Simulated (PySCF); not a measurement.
PySCF input for C₂H₅Cl₂Si, SMILES [CH2][Si](C)(Cl)Cl, multiplicity 2, PBE/def2-TZVP. The structure is a stationary point at PBE-D3(BJ)/def2-SVP. The isomer is the one that the SMILES or the coordinates give; other isomers of the formula were not compared.

```python
import numpy as np
from pyscf import gto, scf, dft, lo
from pyscf.data import radii
from pyscf.prop.polarizability import uks as pol

mol = gto.M(
    atom='''
    C    -1.26311402   -1.51287283   -0.66331754
    Si    0.05014274   -0.34880011   -0.10474916
    C     1.76604098   -1.08518489   -0.10156725
    Cl   -0.42020364    0.31248979    1.82043272
    Cl    0.02549733    1.33130262   -1.34711351
    H    -1.04222387   -2.54399566   -0.98831096
    H    -2.32529737   -1.21832772   -0.69905272
    H     1.80634744   -1.96024857    0.57810461
    H     2.50742578   -0.33782469    0.24237856
    H     2.04419524   -1.41252626   -1.12374925
    ''',
    basis='def2-TZVP',
    charge=0,
    spin=1,
    max_memory=1600,
    verbose=4,
)
mf = dft.UKS(mol, xc='pbe').density_fit(auxbasis='def2-universal-jkfit')
mf.grids.level = 3
mf.conv_tol = 1e-10
mf.max_cycle = 100
mf.kernel()
fine, coarse = mf.grids, dft.Grids(mol).set(level=1).build(with_non0tab=True)
for _ in range(3):  # follow internal instabilities
    mf.grids = coarse
    mo, _, stable, _ = mf.stability(return_status=True, nroots=4)
    mf.grids = fine
    if stable:
        break
    mf.kernel(mf.make_rdm1(mo, mf.mo_occ))
mf.analyze()

# [left out here: the lines that compute and print the populations, bond orders and multipoles]
```

Output:

```
[...]
spin_pop of  5 H 2py      -0.00004
spin_pop of  5 H 2pz       0.00031
spin_pop of  6 H 1s       -0.02429
spin_pop of  6 H 2s       -0.00023
spin_pop of  6 H 3s        0.00012
spin_pop of  6 H 2px      -0.00008
spin_pop of  6 H 2py       0.00002
spin_pop of  6 H 2pz       0.00026
spin_pop of  7 H 1s        0.00037
spin_pop of  7 H 2s        0.00001
spin_pop of  7 H 3s        0.00000
spin_pop of  7 H 2px       0.00000
spin_pop of  7 H 2py       0.00000
spin_pop of  7 H 2pz       0.00000
spin_pop of  8 H 1s       -0.00072
spin_pop of  8 H 2s       -0.00003
spin_pop of  8 H 3s       -0.00000
spin_pop of  8 H 2px       0.00000
spin_pop of  8 H 2py      -0.00000
spin_pop of  8 H 2pz       0.00000
spin_pop of  9 H 1s        0.00036
spin_pop of  9 H 2s        0.00001
spin_pop of  9 H 3s        0.00000
spin_pop of  9 H 2px       0.00000
spin_pop of  9 H 2py       0.00000
spin_pop of  9 H 2pz       0.00000
 ** Mulliken Spin Density (per atom)  **
spin density of  0 C =      0.96332
spin density of  1 Si =      0.02112
spin density of  2 C =     -0.00063
spin density of  3 Cl =      0.03132
spin density of  4 Cl =      0.03311
spin density of  5 H =     -0.02405
spin density of  6 H =     -0.02420
spin density of  7 H =      0.00039
spin density of  8 H =     -0.00076
spin density of  9 H =      0.00038
 ** Mulliken pop alpha/beta on meta-lowdin orthogonal AOs **
 ** Mulliken pop       alpha | beta **
pop of  0 C 1s        0.99992 | 0.99993
pop of  0 C 2s        0.60395 | 0.56509
pop of  0 C 3s        0.00113 | 0.00137
pop of  0 C 4s        0.00097 | 0.00087
pop of  0 C 5s        0.00008 | 0.00007
pop of  0 C 2px       0.60182 | 0.57166
pop of  0 C 2py       0.62286 | 0.51627
pop of  0 C 2pz       0.87084 | 0.08908
pop of  0 C 3px       0.00126 | 0.00127
pop of  0 C 3py       0.00200 | 0.00129
pop of  0 C 3pz       0.00787 | 0.00088
pop of  0 C 4px       0.00025 | 0.00021
pop of  0 C 4py       0.00026 | 0.00021
pop of  0 C 4pz       0.00031 | 0.00013
pop of  0 C 3dxy      0.00087 | 0.00079
pop of  0 C 3dyz      0.00033 | 0.00083
pop of  0 C 3dz^2     0.00049 | 0.00170
pop of  0 C 3dxz      0.00036 | 0.00032
pop of  0 C 3dx2-y2    0.00037 | 0.00034
pop of  0 C 4dxy      0.00007 | 0.00006
pop of  0 C 4dyz      0.00012 | 0.00011
pop of  0 C 4dz^2     0.00011 | 0.00009
pop of  0 C 4dxz      0.00009 | 0.00006
pop of  0 C 4dx2-y2    0.00031 | 0.00033
pop of  0 C 4f-3      0.00033 | 0.00027
pop of  0 C 4f-2      0.00010 | 0.00017
pop of  0 C 4f-1      0.00009 | 0.00015
pop of  0 C 4f+0      0.00010 | 0.00022
pop of  0 C 4f+1      0.00011 | 0.00027
pop of  0 C 4f+2      0.00008 | 0.00013
pop of  0 C 4f+3      0.00023 | 0.00018
pop of  1 Si 1s        0.99999 | 0.99999
pop of  1 Si 2s        0.99980 | 0.99980
pop of  1 Si 3s        0.49000 | 0.49548
pop of  1 Si 4s        0.00324 | 0.00334
pop of  1 Si 5s        0.00017 | 0.00017
pop of  1 Si 2px       0.99991 | 0.99991
pop of  1 Si 2py       0.99990 | 0.99990
pop of  1 Si 2pz       0.99989 | 0.99989
pop of  1 Si 3px       0.36636 | 0.37396
pop of  1 Si 3py       0.31412 | 0.31342
pop of  1 Si 3pz       0.31698 | 0.28867
pop of  1 Si 4px       0.00373 | 0.00400
pop of  1 Si 4py       0.00552 | 0.00572
pop of  1 Si 4pz       0.00664 | 0.00628
pop of  1 Si 5px       0.00067 | 0.00067
pop of  1 Si 5py       0.00045 | 0.00048
pop of  1 Si 5pz       0.00026 | 0.00026
pop of  1 Si 6px       0.00009 | 0.00009
pop of  1 Si 6py       0.00005 | 0.00005
pop of  1 Si 6pz       0.00003 | 0.00003
pop of  1 Si 3dxy      0.00520 | 0.00470
pop of  1 Si 3dyz      0.00702 | 0.00519
pop of  1 Si 3dz^2     0.00714 | 0.00583
pop of  1 Si 3dxz      0.00592 | 0.00453
pop of  1 Si 3dx2-y2    0.00330 | 0.00320
pop of  1 Si 4dxy      0.00123 | 0.00135
pop of  1 Si 4dyz      0.00168 | 0.00144
pop of  1 Si 4dz^2     0.00141 | 0.00129
pop of  1 Si 4dxz      0.00083 | 0.00084
pop of  1 Si 4dx2-y2    0.00126 | 0.00124
pop of  1 Si 4f-3      0.00046 | 0.00044
pop of  1 Si 4f-2      0.00041 | 0.00041
pop of  1 Si 4f-1      0.00070 | 0.00068
pop of  1 Si 4f+0      0.00053 | 0.00057
pop of  1 Si 4f+1      0.00025 | 0.00022
pop of  1 Si 4f+2      0.00020 | 0.00018
pop of  1 Si 4f+3      0.00026 | 0.00025
pop of  2 C 1s        0.99992 | 0.99992
pop of  2 C 2s        0.54600 | 0.54638
pop of  2 C 3s        0.00093 | 0.00092
pop of  2 C 4s        0.00133 | 0.00134
pop of  2 C 5s        0.00010 | 0.00010
pop of  2 C 2px       0.59994 | 0.60150
pop of  2 C 2py       0.57601 | 0.57608
pop of  2 C 2pz       0.57011 | 0.56891
pop of  2 C 3px       0.00097 | 0.00097
pop of  2 C 3py       0.00091 | 0.00090
pop of  2 C 3pz       0.00119 | 0.00113
pop of  2 C 4px       0.00022 | 0.00022
pop of  2 C 4py       0.00019 | 0.00019
pop of  2 C 4pz       0.00019 | 0.00019
pop of  2 C 3dxy      0.00040 | 0.00040
pop of  2 C 3dyz      0.00055 | 0.00052
pop of  2 C 3dz^2     0.00063 | 0.00062
pop of  2 C 3dxz      0.00023 | 0.00023
pop of  2 C 3dx2-y2    0.00047 | 0.00046
pop of  2 C 4dxy      0.00018 | 0.00018
pop of  2 C 4dyz      0.00017 | 0.00012
pop of  2 C 4dz^2     0.00007 | 0.00006
pop of  2 C 4dxz      0.00024 | 0.00023
pop of  2 C 4dx2-y2    0.00016 | 0.00015
pop of  2 C 4f-3      0.00030 | 0.00030
pop of  2 C 4f-2      0.00010 | 0.00009
pop of  2 C 4f-1      0.00026 | 0.00026
pop of  2 C 4f+0      0.00023 | 0.00023
pop of  2 C 4f+1      0.00011 | 0.00010
pop of  2 C 4f+2      0.00008 | 0.00008
pop of  2 C 4f+3      0.00010 | 0.00010
pop of  3 Cl 1s        0.99999 | 0.99999
pop of  3 Cl 2s        0.99982 | 0.99982
pop of  3 Cl 3s        0.93683 | 0.93531
pop of  3 Cl 4s        0.00093 | 0.00077
pop of  3 Cl 5s        0.00011 | 0.00011
pop of  3 Cl 2px       0.99995 | 0.99995
pop of  3 Cl 2py       0.99995 | 0.99994
pop of  3 Cl 2pz       0.99994 | 0.99994
pop of  3 Cl 3px       0.95554 | 0.95413
pop of  3 Cl 3py       0.94921 | 0.92918
pop of  3 Cl 3pz       0.80327 | 0.79565
pop of  3 Cl 4px       0.00090 | 0.00091
pop of  3 Cl 4py       0.00069 | 0.00071
pop of  3 Cl 4pz       0.00094 | 0.00094
pop of  3 Cl 5px       0.00008 | 0.00008
pop of  3 Cl 5py       0.00011 | 0.00009
pop of  3 Cl 5pz       0.00029 | 0.00020
pop of  3 Cl 6px       0.00007 | 0.00007
pop of  3 Cl 6py       0.00006 | 0.00006
pop of  3 Cl 6pz       0.00005 | 0.00004
pop of  3 Cl 3dxy      0.00053 | 0.00041
pop of  3 Cl 3dyz      0.00250 | 0.00255
pop of  3 Cl 3dz^2     0.00400 | 0.00389
pop of  3 Cl 3dxz      0.00198 | 0.00183
pop of  3 Cl 3dx2-y2    0.00038 | 0.00034
pop of  3 Cl 4dxy      0.00007 | 0.00005
pop of  3 Cl 4dyz      0.00019 | 0.00020
pop of  3 Cl 4dz^2     0.00023 | 0.00023
pop of  3 Cl 4dxz      0.00021 | 0.00018
pop of  3 Cl 4dx2-y2    0.00005 | 0.00005
pop of  3 Cl 4f-3      0.00001 | 0.00001
pop of  3 Cl 4f-2      0.00009 | 0.00007
pop of  3 Cl 4f-1      0.00024 | 0.00023
pop of  3 Cl 4f+0      0.00025 | 0.00024
pop of  3 Cl 4f+1      0.00017 | 0.00017
pop of  3 Cl 4f+2      0.00006 | 0.00006
pop of  3 Cl 4f+3      0.00001 | 0.00001
pop of  4 Cl 1s        0.99999 | 0.99999
pop of  4 Cl 2s        0.99982 | 0.99982
pop of  4 Cl 3s        0.93701 | 0.93539
pop of  4 Cl 4s        0.00094 | 0.00077
pop of  4 Cl 5s        0.00011 | 0.00011
pop of  4 Cl 2px       0.99995 | 0.99995
pop of  4 Cl 2py       0.99994 | 0.99994
pop of  4 Cl 2pz       0.99994 | 0.99994
pop of  4 Cl 3px       0.96502 | 0.96220
pop of  4 Cl 3py       0.85312 | 0.82513
pop of  4 Cl 3pz       0.89062 | 0.89073
pop of  4 Cl 4px       0.00088 | 0.00089
pop of  4 Cl 4py       0.00086 | 0.00086
pop of  4 Cl 4pz       0.00079 | 0.00080
pop of  4 Cl 5px       0.00007 | 0.00007
pop of  4 Cl 5py       0.00027 | 0.00017
pop of  4 Cl 5pz       0.00015 | 0.00012
pop of  4 Cl 6px       0.00007 | 0.00007
pop of  4 Cl 6py       0.00005 | 0.00004
pop of  4 Cl 6pz       0.00006 | 0.00006
pop of  4 Cl 3dxy      0.00132 | 0.00113
pop of  4 Cl 3dyz      0.00412 | 0.00390
pop of  4 Cl 3dz^2     0.00127 | 0.00124
pop of  4 Cl 3dxz      0.00058 | 0.00058
pop of  4 Cl 3dx2-y2    0.00211 | 0.00216
pop of  4 Cl 4dxy      0.00016 | 0.00012
pop of  4 Cl 4dyz      0.00024 | 0.00020
pop of  4 Cl 4dz^2     0.00013 | 0.00013
pop of  4 Cl 4dxz      0.00009 | 0.00009
pop of  4 Cl 4dx2-y2    0.00014 | 0.00015
pop of  4 Cl 4f-3      0.00010 | 0.00010
pop of  4 Cl 4f-2      0.00009 | 0.00009
pop of  4 Cl 4f-1      0.00019 | 0.00018
pop of  4 Cl 4f+0      0.00009 | 0.00009
pop of  4 Cl 4f+1      0.00001 | 0.00001
pop of  4 Cl 4f+2      0.00026 | 0.00025
pop of  4 Cl 4f+3      0.00008 | 0.00006
pop of  5 H 1s        0.41178 | 0.43598
pop of  5 H 2s        0.00211 | 0.00234
pop of  5 H 3s        0.00135 | 0.00123
pop of  5 H 2px       0.00002 | 0.00003
pop of  5 H 2py       0.00030 | 0.00034
pop of  5 H 2pz       0.00035 | 0.00004
pop of  6 H 1s        0.40987 | 0.43416
pop of  6 H 2s        0.00240 | 0.00263
pop of  6 H 3s        0.00141 | 0.00129
pop of  6 H 2px       0.00029 | 0.00036
pop of  6 H 2py       0.00006 | 0.00004
pop of  6 H 2pz       0.00027 | 0.00001
pop of  7 H 1s        0.42551 | 0.42514
pop of  7 H 2s        0.00182 | 0.00181
pop of  7 H 3s        0.00118 | 0.00118
pop of  7 H 2px       0.00006 | 0.00006
pop of  7 H 2py       0.00018 | 0.00017
pop of  7 H 2pz       0.00012 | 0.00012
pop of  8 H 1s        0.42256 | 0.42327
pop of  8 H 2s        0.00207 | 0.00211
pop of  8 H 3s        0.00123 | 0.00124
pop of  8 H 2px       0.00016 | 0.00016
pop of  8 H 2py       0.00012 | 0.00013
pop of  8 H 2pz       0.00003 | 0.00003
pop of  9 H 1s        0.42554 | 0.42518
pop of  9 H 2s        0.00182 | 0.00181
pop of  9 H 3s        0.00118 | 0.00118
pop of  9 H 2px       0.00008 | 0.00008
pop of  9 H 2py       0.00004 | 0.00004
pop of  9 H 2pz       0.00023 | 0.00023
In total            33.00000 | 32.00000
 [note: PySCF takes these on meta-Lowdin orbitals]
 ** Mulliken atomic charges   ( Nelec_alpha | Nelec_beta ) **
charge of  0C =     -0.47203  (     3.71767      2.75435 )
charge of  1Si =      0.92996  (     6.54558      6.52446 )
charge of  2C =     -0.60517  (     3.30227      3.30290 )
charge of  3Cl =     -0.28809  (     8.65970      8.62838 )
charge of  4Cl =     -0.28818  (     8.66064      8.62753 )
charge of  5H =      0.14413  (     0.41591      0.43996 )
charge of  6H =      0.14723  (     0.41428      0.43849 )
charge of  7H =      0.14266  (     0.42886      0.42847 )
charge of  8H =      0.14688  (     0.42618      0.42694 )
charge of  9H =      0.14260  (     0.42889      0.42851 )
Dipole moment(X, Y, Z, Debye):  0.52996, -2.18594, -0.63179
Mulliken charges [-0.355   0.515  -0.4514 -0.2202 -0.22    0.146   0.1501  0.1423  0.151
  0.1422] spin [ 9.684e-01  4.440e-02 -3.800e-03  2.790e-02  2.950e-02 -3.460e-02
 -3.320e-02  1.200e-03 -8.000e-04  1.100e-03]
lowdin charges [-0.2713 -0.4103 -0.4477  0.2285  0.2282  0.1231  0.1249  0.1409  0.1426
  0.1409] spin [ 8.283e-01  1.096e-01 -7.000e-04  3.040e-02  3.200e-02  1.000e-04
 -3.000e-04  6.000e-04 -5.000e-04  5.000e-04]
meta_lowdin charges [-0.472   0.93   -0.6052 -0.2881 -0.2882  0.1441  0.1472  0.1427  0.1469
  0.1426] spin [ 9.633e-01  2.110e-02 -6.000e-04  3.130e-02  3.310e-02 -2.400e-02
 -2.420e-02  4.000e-04 -8.000e-04  4.000e-04]
bond order C1-Si2: Mayer 1.080, Wiberg (Lowdin) 1.366
bond order Si2-C3: Mayer 1.014, Wiberg (Lowdin) 1.223
bond order Si2-Cl4: Mayer 1.169, Wiberg (Lowdin) 1.753
bond order C1-Cl5: Mayer 0.025, Wiberg (Lowdin) 0.100
bond order Si2-Cl5: Mayer 1.169, Wiberg (Lowdin) 1.752
bond order C1-H6: Mayer 0.933, Wiberg (Lowdin) 0.935
bond order C1-H7: Mayer 0.939, Wiberg (Lowdin) 0.935
bond order C3-H8: Mayer 0.933, Wiberg (Lowdin) 0.890
bond order C3-H9: Mayer 0.942, Wiberg (Lowdin) 0.892
bond order C3-H10: Mayer 0.933, Wiberg (Lowdin) 0.890
dipole / D [ 0.53   -2.1859 -0.6318] traceless quadrupole (Buckingham) / D A [[ 3.3883 -0.0296  1.2716]
 [-0.0296  1.5555  2.4608]
 [ 1.2716  2.4608 -4.9438]]
ESP charges [-0.4719  0.4693 -0.6894 -0.1567 -0.1581  0.2042  0.1867  0.2082  0.1961
  0.2115]
Isotropic polarizability 74.2063790193
Polarizability anisotropy 4.47358717492
 [note: both in bohr^3; PySCF takes this anisotropy from the diagonal elements only, so it depends on the axes and lies below the full tensor's value here]
```

Self-consistency was reached.
